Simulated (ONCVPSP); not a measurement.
Pseudopotential generation for neptunium: ONCV, LDA (Perdew-Wang 92), scalar-relativistic.

ONCVPSP 4.0.1 input, shortened (lines: element, Z, core and valence counts, functional; n l f; lmax; l rc ep ncon nbas qcut; lloc lpopt rc5 dvloc0; l nproj debl; icmod fcfact rcfact), LDA (Perdew-Wang 92), scalar-relativistic:

```
  Np 93.00   13    6  -001012      upf
    1    0    2.00
    2    0    2.00
    2    1    6.00
    3    0    2.00
    3    1    6.00
    3    2   10.00
    4    0    2.00
    4    1    6.00
    4    2   10.00
    4    3   14.00
    5    0    2.00
    5    1    6.00
    5    2   10.00
    5    3    4.00
    6    0    2.00
    6    1    6.00
    6    2    1.00
    7    0    1.75
    7    1    0.25
    3
    0    2.35    0.00    4    7    5.80
    1    3.40    0.00    4    8    4.90
    2    4.00    0.00    4    8    3.60
    3    1.25    0.00    3    8    9.40
    4    5    0.95    0.00
    0    2    1.60
    1    3    2.30
    2    2    3.90
    3    2    2.80
    3    2.00    1.25
```

All-electron outer shells of the reference configuration (LDA (PZ), scalar-relativistic, ld1.x):

| shell | level (eV) | outermost node (bohr) | outermost maximum (bohr) |
| --- | --- | --- | --- |
| 5p | -217.69 | 0.40 | 0.69 |
| 5d | -105.05 | 0.42 | 0.78 |
| 6s | -50.56 | 0.76 | 1.31 |
| 6p | -24.50 | 0.87 | 1.58 |
| 5f | -4.78 | 0.43 | 1.02 |
| 7s | -4.72 | 1.71 | 3.38 |
| 6d | -2.72 | 1.05 | 2.35 |
| 7p | -1.41 | 2.17 | 4.85 |

(1) Estimate the cutoffs (Ha) at which the residual kinetic energy of the hardest occupied pseudo-wave falls to 1 and 0.1 mHa per electron.

(2) What does a ghost test show?

(3) Which valence shell sets the plane-wave cutoff?

(4) Tests: 5f4 6s2 6p6 6d1 7s2 7p0; 5f4 6s2 6p6 6d1 7s1 7p0; 5f4 6s2 6p6 6d1 7s0 7p0; 5f5 6s2 6p6 6d0 7s1 7p0. Which has the largest error in its energy relative to the reference configuration, and how large is it?

## Answers

(1) 50 Ha and 186 Ha.

(2) Ghosts flagged at negative energy: s at -465.5 eV, p at -131.8 eV; GHOST(+) flagged for d at 42.1 eV, s at 110.9 eV. A true bound ghost makes a file unfit for plane-wave use.

(3) 5f: 50 Ha for 1 mHa per electron, against 11 Ha for 6s.

(4) 5f5 6s2 6p6 6d0 7s1 7p0, with -60 meV (all-electron minus pseudo) on +4.71 eV.

Run time: the ONCVPSP run behind this needed 6.6 s of wall time on one thread (processor not recorded).
